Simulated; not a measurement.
`ClC[SiH](Cl)I` + `[OH][GeH3]` → `[OH][GeH2][CH2]Cl` + `Cl[SiH2]I`  (formal exchange of groups at a C–Si bond)

Program: an electronic-structure code. Geometries: PBE0-D4/def2-TZVP. ΔE: electronic, gas phase. CCSD(T)/CBS adds triple-zeta CCSD(T) − MP2 to the extrapolated MP2 energy (def2 sets, frozen cores). DFT in def2-TZVPP. Elements past krypton have def2 core potentials. For Ge, I outer-core shells are correlated without core-valence functions, which leaves a few kJ/mol of doubt a bond. Scalar relativity is left out up to krypton. One conformer a species, not always the lowest.

`ClC[SiH](Cl)I`:

Z-matrix (Å, degrees):
```
C
Si 1 1.872
Cl 1 1.779 2 109.0
H 1 1.090 2 111.8 3 -120.0
H 1 1.091 2 110.2 3 118.6
I 2 2.423 1 110.2 3 66.9
Cl 2 2.049 1 107.3 3 -173.0
H 2 1.476 1 111.3 3 -54.1
```

`[OH][GeH3]`:

```xyz
6

O     0.638   -0.016    1.214
Ge   -0.225    0.180   -0.333
H     0.960   -0.910    1.348
H    -0.648    1.651   -0.347
H    -1.446   -0.759   -0.376
H     0.720   -0.146   -1.506
```

`[OH][GeH2][CH2]Cl`:

Z-matrix (Å, degrees):
```
Ge
C 1 1.966
O 1 1.777 2 107.6
H 1 1.540 2 108.9 3 -120.2
H 1 1.535 2 111.8 3 114.9
Cl 2 1.785 1 108.5 3 56.1
H 2 1.089 1 111.2 3 -62.0
H 2 1.089 1 112.4 3 175.2
H 3 0.961 1 111.3 2 -52.7
```

`Cl[SiH2]I`:

Cartesian coordinates in Å:
```
Cl 0.757 0.056 1.853
Si -0.152 0.110 0.024
I 1.079 -1.220 -1.591
H -0.176 1.510 -0.445
H -1.509 -0.457 0.159
```

```json
{"level": "CAM-B3LYP-D4", "ΔE (eV)": "0.13"}
{"level": "PBE-QIDH", "ΔE (eV)": "0.11"}
{"level": "LC-ωPBE", "ΔE (eV)": "0.11"}
{"level": "HF/def2-QZVPP", "ΔE (eV)": "0.06"}
```

**Question.** What does CCSD(T)/CBS give? (Best estimate.)

**Answer.** Computed: +0.10 eV. The listed levels differ from it by 0.03, 0.01, 0.01, -0.04 eV.

Largest T1 diagnostic among the species: 0.011.

In def2-TZVPP, CCSD(T) changes the Hartree–Fock value by +0.03 eV (the triples alone add +0.01 eV) and MP2 changes it by +0.06 eV. The D4 term adds +0.06 eV with B3LYP and +0.03 eV with PBE0; it sums over pairs of atoms, weighted by their polarisabilities, and B3LYP, whose exchange is more repulsive, gets the larger term. Leaving LDA and LC-ωPBE aside and taking each functional with its dispersion term where it has one, the values, not all of them listed here, spread over 0.09 eV, from B2PLYP to B97M-V. LDA lies +0.05 eV from PBE without D4.

B3LYP here is the variant with VWN-RPA as its local correlation; programs differ in this.

CCSD(T)/CBS has its own doubt, a few kJ/mol and more with outer-core shells, so smaller differences from it don't rank the levels.

Wall times of runs on species here (5 to 9 atoms): PBE0-D4/def2-TZVPP single point (4 runs), 0.4 to 8.5 s each on 2 to 4 threads; LC-wPBE/def2-TZVPP single point (3 runs), 0.4 to 3.5 s each on 4 threads; B97M-V/def2-TZVPP single point (4 runs), 1.1 to 13 s each on 2 to 4 threads; MP2/def2-QZVPP single point (3 runs), 6 to 25 s each on 2 to 4 threads; CCSD(T)/def2-QZVPP single point, 29 s on 4 threads; PBE0-D4/def2-TZVP vibrational analysis (4 runs), 11 s to 2.9 min each on 2 to 4 threads. They ran on Arm Neoverse V1 or Intel Xeon 6975P-C (where recorded). Some hosts were shared with other jobs. The program was a development build.
